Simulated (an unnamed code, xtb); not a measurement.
One start, two levels: Cl2H6Si3 (intended: SMILES [SiH3][Si]([SiH3])(Cl)Cl), H7 moved onto Si2.

```xyz
11

Si    -1.0114     1.3048    -1.3355
Si     0.4777    -0.2709    -0.8060
Si     0.2192    -0.8317     1.3385
Cl     2.4133     0.4670    -1.1073
Cl     0.1717    -1.9550    -2.0109
H     -2.3683     0.7823    -1.1176
H      0.4059     0.8795     0.1062
H     -0.7943     2.4830    -0.4832
H      1.1983    -1.8698     1.6923
H     -1.1431    -1.3449     1.5446
H      0.4310     0.3558     2.1791
```
Charge 0, spin multiplicity 1.

With GFN2-xTB in xtb the first stationary point (very flat minimum (lowest mode 19 cm⁻¹; its symmetry is not resolved)) lies 55.6 kcal/mol below the start; it ends as a complex of Cl2H4Si2 + H2Si (closest contact Si1···H7 2.8 Å), SMILES [SiH2].[SiH3][SiH](Cl)Cl; point group C1.

Q: What does PBE0/def2-TZVP, restricted in the unnamed code give from the same start?

A: A different structure: the first stationary point (minimum) lies 92.7 kcal/mol below the start; the intended bonds are there; point group C2v.
Distances (Å): Si1–Si2 2.343, Si1–H6 1.487, Si1–H7 1.487, Si1–H8 1.485, Si2–Si3 2.343, Si2–Cl4 2.066, Si2–Cl5 2.066, Si3–H9 1.485, Si3–H10 1.487, Si3–H11 1.487; angles (°): Si2–Si1–H6 109.2, Si2–Si1–H7 109.2, Si2–Si1–H8 109.1, H6–Si1–H7 109.4, H6–Si1–H8 109.9, H7–Si1–H8 109.9, Si1–Si2–Si3 117.2, Si1–Si2–Cl4 107.8, Si1–Si2–Cl5 107.8, Si3–Si2–Cl4 107.8, Si3–Si2–Cl5 107.7, Cl4–Si2–Cl5 108.3, Si2–Si3–H9 109.1, Si2–Si3–H10 109.2 (the first ones only). GFN2-xTB: Distances between the pieces and their soft modes are only loosely converged. Bonds are judged by distance (1.2 times the sum of covalent radii, 1.32 for bridging hydrogen, 1.5 where pieces are held stiffly; atoms across a flat four-ring of two O, N, S or halogen bridges, and doubly bridged s-block atoms, are not joined).
